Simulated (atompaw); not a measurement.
Scattering properties, PAW (atompaw) potential for vanadium (V)

V, PAW, made with atompaw 4.2.0.5 (LDA (PW92), scalar-relativistic). Core [Ne], reference 3s2 3p6 3d3 4s2 4p0. Waves: 3s (bound): rc 1.15 bohr; 4s (bound): rc 1.95 bohr; 3p (bound): rc 1.55 bohr; 4p (bound, empty): rc 1.95 bohr; 3d (bound): rc 1.95 bohr; 3d channel at 0.15 Ry: rc 1.95 bohr; 4f channel at -0.05 Ry: rc 1.85 bohr; 4f channel at 0.5 Ry: rc 1.95 bohr. Local part: bessel scheme, radius 1.30 bohr. Core correction: smooth core density matched at 1.70 bohr. Augmentation charge: besselshape compensation charge, radius 1.50 bohr; PAW radius 1.95 bohr; waves and projectors: custom polynom2 7 10 vanderbiltortho.

The phase is arctan(r·u′/u) with u = r·R(r), unwrapped; energies in Ry, scanned from -7 to 5 Ry. A pole is an energy at which the radial function vanishes at the test radius. The pseudo phase is shifted by a multiple of π to meet the all-electron one at the reference energy, and phase errors are pseudo minus all-electron; the curves can meet again beyond the range given. Levels narrower than the energy grid can be missing from the lists of poles.

```tsv
channel	radius (bohr)	reference energy (Ry)	poles, all-electron	poles, pseudo	unbroken range about the reference energy with phases within 0.05 rad	phase error 1 Ry above the reference energy (rad)
s	1.97	-0.36	-4.93	-4.93	the whole range	+0.001
p	1.97	-0.11	-2.90	-2.90	below 1.8	+0.004
d	1.97	-0.40	0.31	0.31	below 3.0	+0.000
f	1.97	-0.05	none	none	the whole range	+0.000
```

Phases in the p channel:

```json
{"E (Ry)": "-7.00", "all-electron": "1.351", "pseudo": "1.355"}
{"E (Ry)": "-6.76", "all-electron": "1.346", "pseudo": "1.349"}
{"E (Ry)": "-6.52", "all-electron": "1.339", "pseudo": "1.343"}
{"E (Ry)": "-6.28", "all-electron": "1.332", "pseudo": "1.335"}
{"E (Ry)": "-6.04", "all-electron": "1.324", "pseudo": "1.327"}
{"E (Ry)": "-5.80", "all-electron": "1.315", "pseudo": "1.318"}
{"E (Ry)": "-5.56", "all-electron": "1.304", "pseudo": "1.307"}
{"E (Ry)": "-5.32", "all-electron": "1.291", "pseudo": "1.295"}
{"E (Ry)": "-5.08", "all-electron": "1.275", "pseudo": "1.279"}
{"E (Ry)": "-4.84", "all-electron": "1.255", "pseudo": "1.259"}
{"E (Ry)": "-4.60", "all-electron": "1.228", "pseudo": "1.232"}
{"E (Ry)": "-4.36", "all-electron": "1.190", "pseudo": "1.194"}
{"E (Ry)": "-4.12", "all-electron": "1.127", "pseudo": "1.132"}
{"E (Ry)": "-3.88", "all-electron": "1.003", "pseudo": "1.009"}
{"E (Ry)": "-3.64", "all-electron": "0.646", "pseudo": "0.654"}
{"E (Ry)": "-3.40", "all-electron": "-0.640", "pseudo": "-0.637"}
{"E (Ry)": "-3.16", "all-electron": "-1.367", "pseudo": "-1.367"}
{"E (Ry)": "-2.92", "all-electron": "-1.563", "pseudo": "-1.562"}
{"E (Ry)": "-2.68", "all-electron": "-1.650", "pseudo": "-1.649"}
{"E (Ry)": "-2.44", "all-electron": "-1.702", "pseudo": "-1.701"}
{"E (Ry)": "-2.20", "all-electron": "-1.739", "pseudo": "-1.738"}
{"E (Ry)": "-1.96", "all-electron": "-1.769", "pseudo": "-1.768"}
{"E (Ry)": "-1.72", "all-electron": "-1.794", "pseudo": "-1.793"}
{"E (Ry)": "-1.48", "all-electron": "-1.818", "pseudo": "-1.817"}
{"E (Ry)": "-1.24", "all-electron": "-1.842", "pseudo": "-1.841"}
{"E (Ry)": "-1.00", "all-electron": "-1.866", "pseudo": "-1.865"}
{"E (Ry)": "-0.76", "all-electron": "-1.891", "pseudo": "-1.891"}
{"E (Ry)": "-0.52", "all-electron": "-1.919", "pseudo": "-1.919"}
{"E (Ry)": "-0.28", "all-electron": "-1.950", "pseudo": "-1.950"}
{"E (Ry)": "-0.04", "all-electron": "-1.986", "pseudo": "-1.986"}
{"E (Ry)": "0.20", "all-electron": "-2.028", "pseudo": "-2.028"}
{"E (Ry)": "0.44", "all-electron": "-2.079", "pseudo": "-2.078"}
{"E (Ry)": "0.68", "all-electron": "-2.141", "pseudo": "-2.139"}
{"E (Ry)": "0.92", "all-electron": "-2.220", "pseudo": "-2.216"}
{"E (Ry)": "1.16", "all-electron": "-2.322", "pseudo": "-2.313"}
{"E (Ry)": "1.40", "all-electron": "-2.458", "pseudo": "-2.439"}
{"E (Ry)": "1.64", "all-electron": "-2.638", "pseudo": "-2.605"}
{"E (Ry)": "1.88", "all-electron": "-2.873", "pseudo": "-2.817"}
{"E (Ry)": "2.12", "all-electron": "-3.156", "pseudo": "-3.073"}
{"E (Ry)": "2.36", "all-electron": "-3.451", "pseudo": "-3.349"}
{"E (Ry)": "2.60", "all-electron": "-3.714", "pseudo": "-3.605"}
{"E (Ry)": "2.84", "all-electron": "-3.922", "pseudo": "-3.819"}
{"E (Ry)": "3.08", "all-electron": "-4.079", "pseudo": "-3.985"}
{"E (Ry)": "3.32", "all-electron": "-4.197", "pseudo": "-4.112"}
{"E (Ry)": "3.56", "all-electron": "-4.286", "pseudo": "-4.209"}
{"E (Ry)": "3.80", "all-electron": "-4.356", "pseudo": "-4.285"}
{"E (Ry)": "4.04", "all-electron": "-4.411", "pseudo": "-4.345"}
{"E (Ry)": "4.28", "all-electron": "-4.456", "pseudo": "-4.394"}
{"E (Ry)": "4.52", "all-electron": "-4.493", "pseudo": "-4.434"}
{"E (Ry)": "4.76", "all-electron": "-4.524", "pseudo": "-4.468"}
{"E (Ry)": "5.00", "all-electron": "-4.551", "pseudo": "-4.497"}
```

Timing: the atompaw run behind this took 4.8 s of wall time on one thread (processor not recorded).
